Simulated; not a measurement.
Initial-state core-level shifts of the curium ion Cm3+ when its valence configuration changes from [Rn] 5f7. Method: Dirac Kohn-Sham, BLYP, spin-unpolarised, spherical densities, point nucleus; open shells fill j = l - 1/2 first; computed with a radial shooting solver on a logarithmic mesh with Libxc functionals. Shifts are changes of the shell-averaged eigenvalues in eV (positive: less bound).

| valence | 3s | 4d | 4f | 6p |
|---|---|---|---|---|
| 5f6.5 7p0.5 | -4.250 | -4.218 | -4.237 | -2.655 |
| 5f6.5 6d0.5 | -2.766 | -2.739 | -2.760 | -1.309 |
| 5f6 7s1 | -7.788 | -7.709 | -7.748 | -4.501 |
| 5f4.5 6d0.5 7s2 | -19.987 | -19.660 | -19.778 | -10.537 |
| 5f5 6d1 7s1 | -14.231 | -14.017 | -14.109 | -7.214 |
| 5f5 7s1 7p1 | -17.473 | -17.235 | -17.324 | -9.983 |
| 5f5 6d2 | -11.973 | -11.780 | -11.875 | -5.287 |
| 5f3 6d2 7s2 | -30.680 | -30.028 | -30.245 | -14.569 |
| 5f5 7s2 | -16.580 | -16.340 | -16.428 | -9.173 |

Cost: 10 timed runs behind this needed 0.24 to 0.26 s of wall time each (median 0.25 s), on one thread (processor not recorded).
